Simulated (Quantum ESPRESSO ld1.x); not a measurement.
The uranium ion U36+, 56 electrons, occupied as [Kr] 4d10 4f10 (the NIST ground configuration). All-electron calculation, scalar-relativistic Kohn-Sham, LDA (Slater exchange, Perdew-Zunger correlation), spin-polarised, spherical densities, point nucleus; open shells are filled with parallel spins first. Program: ld1.x of Quantum ESPRESSO 7.5.

Normalised radial functions P(r) = r R(r), r in bohr:

r	4s up
0.0006935	0.2397
0.0007819	0.2594
0.0008816	0.2802
0.001002	0.3037
0.00113	0.3270
0.001274	0.3514
0.001436	0.3767
0.001619	0.4027
0.001826	0.4292
0.002058	0.4559
0.002321	0.4824
0.002617	0.5079
0.002974	0.5335
0.003353	0.5550
0.003781	0.5730
0.004263	0.5864
0.004806	0.5937
0.005419	0.5933
0.00611	0.5835
0.006889	0.5623
0.007768	0.5279
0.008828	0.4743
0.009954	0.4064
0.01122	0.3202
0.01265	0.2149
0.01427	0.0910
0.01609	-0.0497
0.01814	-0.2036
0.02045	-0.3648
0.02306	-0.5249
0.02621	-0.6817
0.02955	-0.8012
0.03331	-0.8779
0.03756	-0.8957
0.04235	-0.8398
0.04775	-0.6997
0.05384	-0.4726
0.0607	-0.1668
0.06844	0.1957
0.07779	0.6025
0.0877	0.9486
0.09889	1.1999
0.1115	1.2985
0.1257	1.2004
0.1417	0.8891
0.1598	0.3855
0.1802	-0.2491
0.2032	-0.9202
0.2309	-1.5527
0.2603	-1.9642
0.2935	-2.1384
0.3309	-2.0689
0.3731	-1.8016
0.4207	-1.4173
0.4744	-1.0058
0.5348	-0.6403
0.603	-0.3627
0.6854	-0.1717
0.7728	-0.0735
0.8713	-0.0269
0.9824	-0.0082
1.108	-0.0021

4s up: eigenvalue -2561.9 eV, 3 radial nodes at r = 0.0154, 0.0643, 0.172 bohr, <r> = 0.313 bohr, 90 % of the charge inside 0.446 bohr.

Run time: the run behind this took 0.75 s of wall time on one thread (processor not recorded).
